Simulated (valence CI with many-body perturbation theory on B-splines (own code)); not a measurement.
**Which ion has this spectrum?**

A relativistic CI+MBPT calculation for an atom or ion with 65 electrons gives these levels (eV):

```tsv
J	Parity	E	g
3/2	odd	0.00	1.34
3/2	even	159.72	0.79
5/2	even	203.50	1.20
3/2	odd	216.97	1.46
5/2	odd	221.19	1.20
1/2	odd	227.04	0.66
5/2	even	322.84	1.47
1/2	even	335.43	2.03
3/2	even	336.31	1.19
```

The energies are calculated, and their last digits are not significant.

Task: Which is it?
A. Bh42+
B. Mt44+
C. Sg41+
D. Hs43+

Result: B. Mt44+, ground level (5s^2 5p1/2^2 5p3/2) J=3/2.

The run behind this took 2 min on one thread of Arm Neoverse V2. The host was shared with other jobs, which can slow a run.
